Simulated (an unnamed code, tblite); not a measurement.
Breaking a bond: Cr(Cp)2, C10H10Cr, triplet. The C2–H21 bond (C2 also carries C, C, Cr; H21 carries nothing else) is stretched with both fragments frozen at the PBE0/def2-SVP optimised geometry.

Methods: GFN2-xTB, 300 K electronic temperature (tblite); UKS-PBE0 = unrestricted PBE0/def2-SVP (unnamed code).

Energies relative to the lowest point of each curve near equilibrium, in kJ/mol; the last columns give the difference from UKS-PBE0:

```json
[
 {"R / Å": "0.89", "GFN2-xTB": "88.4", "UKS-PBE0": "104.1", "GFN2-xTB − UKS-PBE0": "-15.7"},
 {"R / Å": "0.95", "GFN2-xTB": "35.4", "UKS-PBE0": "44.8", "GFN2-xTB − UKS-PBE0": "-9.4"},
 {"R / Å": "1.03", "GFN2-xTB": "4.1", "UKS-PBE0": "6.9", "GFN2-xTB − UKS-PBE0": "-2.8"},
 {"R / Å": "1.06", "GFN2-xTB": "0.4", "UKS-PBE0": "1.6", "GFN2-xTB − UKS-PBE0": "-1.1"},
 {"R / Å": "1.09", "GFN2-xTB": "0.0", "UKS-PBE0": "0.0", "GFN2-xTB − UKS-PBE0": "0.0"},
 {"R / Å": "1.13", "GFN2-xTB": "3.5", "UKS-PBE0": "2.6", "GFN2-xTB − UKS-PBE0": "0.8"},
 {"R / Å": "1.17", "GFN2-xTB": "10.6", "UKS-PBE0": "9.8", "GFN2-xTB − UKS-PBE0": "0.8"},
 {"R / Å": "1.25", "GFN2-xTB": "32.5", "UKS-PBE0": "33.8", "GFN2-xTB − UKS-PBE0": "-1.2"},
 {"R / Å": "1.32", "GFN2-xTB": "57.1", "UKS-PBE0": "62.0", "GFN2-xTB − UKS-PBE0": "-4.9"},
 {"R / Å": "1.45", "GFN2-xTB": "107.8", "UKS-PBE0": "123.7", "GFN2-xTB − UKS-PBE0": "-15.8"},
 {"R / Å": "1.57", "GFN2-xTB": "158.0", "UKS-PBE0": "184.4", "GFN2-xTB − UKS-PBE0": "-26.4"},
 {"R / Å": "1.80", "GFN2-xTB": "250.3", "UKS-PBE0": "296.2", "GFN2-xTB − UKS-PBE0": "-45.9"},
 {"R / Å": "2.02", "GFN2-xTB": "324.5", "UKS-PBE0": "383.9", "GFN2-xTB − UKS-PBE0": "-59.3"},
 {"R / Å": "2.27", "GFN2-xTB": "388.4", "UKS-PBE0": "423.0", "GFN2-xTB − UKS-PBE0": "-34.6"},
 {"R / Å": "2.65", "GFN2-xTB": "452.2", "UKS-PBE0": "438.4", "GFN2-xTB − UKS-PBE0": "13.8"},
 {"R / Å": "3.20", "GFN2-xTB": "495.6", "UKS-PBE0": "446.3", "GFN2-xTB − UKS-PBE0": "49.4"}
]
```

GFN2-xTB is furthest from UKS-PBE0 at 2.02 (-59.3 kJ/mol, below); its mean absolute difference over the points is 17.6 kJ/mol.

The unrestricted solution behind UKS-PBE0 changes between 2.02 and 2.27 Å, which can leave a kink. The unrestricted determinant behind UKS-PBE0 is spin-contaminated at 2.02 to 3.20 Å (<S²> up to 3.1, against 2.00 for a pure triplet).
